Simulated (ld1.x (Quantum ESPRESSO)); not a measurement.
**PBEsol TM dataset for molybdenum, non-relativistic all-electron reference.**

Mo, norm-conserving Troullier–Martins (Kleinman–Bylander form), made with ld1.x (Quantum ESPRESSO) 7.5 (PBEsol, non-relativistic). Core [Ar] 3d10 4s2, reference 4p6 4d5 5s0.75 5p0.25. Waves: 4p (bound): rc 2.05 bohr; 4d (bound): rc 1.65 bohr; 5s (bound): rc 2.75 bohr. Local part: the s channel. Core correction: a·sin(br)/r model core, default radius (core density twice the valence density).

Occupied shells without a wave of their own: 5p. They enter only through the test configuration that unscreens the potential, and ld1.x also counts them in the model core charge.

All-electron outer shells of the reference configuration (PBEsol, non-relativistic, ld1.x):

| shell | level (eV) | outermost node (bohr) | outermost maximum (bohr) |
| --- | --- | --- | --- |
| 4s | -61.06 | 0.53 | 1.01 |
| 4p | -38.04 | 0.53 | 1.08 |
| 4d | -4.33 | 0.53 | 1.37 |
| 5s | -4.05 | 1.38 | 3.04 |
| 5p | -1.20 | 1.56 | 4.11 |

Problem. Does the generator finish with these settings?

Solution. Yes, a potential is produced.

Problem. Estimate the cutoffs (Ry, on a coarse ladder) from which the occupation-weighted sum of valence levels, in a spherical-Bessel basis at the reference potential, stays within 10 and 1 mRy of its value at 400 Ry.

Solution. 45 Ry and 50 Ry.

Problem. Does the potential have ghost states?

Solution. No extra level below or beside the all-electron valence levels (p, d, s, f tested).

Problem. Which valence shell sets the plane-wave cutoff?

Solution. 4d: its level needs 45 Ry to come within 1 mRy, against 25 Ry for 4p.

Problem. Tests: 4p6 4d5 5s1 5p0; 4p6 4d5 5s0 5p0; 4p6 4d4 5s0 5p0; 4p6 4d3 5s0 5p0; 4p5 4d5 5s1 5p0; 4p6 4d4 5s1 5p0; 4p6 4d5.5 5s0.5 5p0. Which has the largest error in its energy relative to the reference configuration, and how large is it?

Solution. 4p6 4d4 5s0 5p0, with +221 meV (all-electron minus pseudo) on +21.48 eV.

ld1.x takes every shell without a wave as core, so the model core holds the 5p electrons as well and exchange and correlation see them twice. This cancels in the reference configuration, but the file is broken for other ones, and its errors say nothing about a proper core correction.

Timing: the calculation behind this needed 1.6 s of wall time on one thread (processor not recorded).
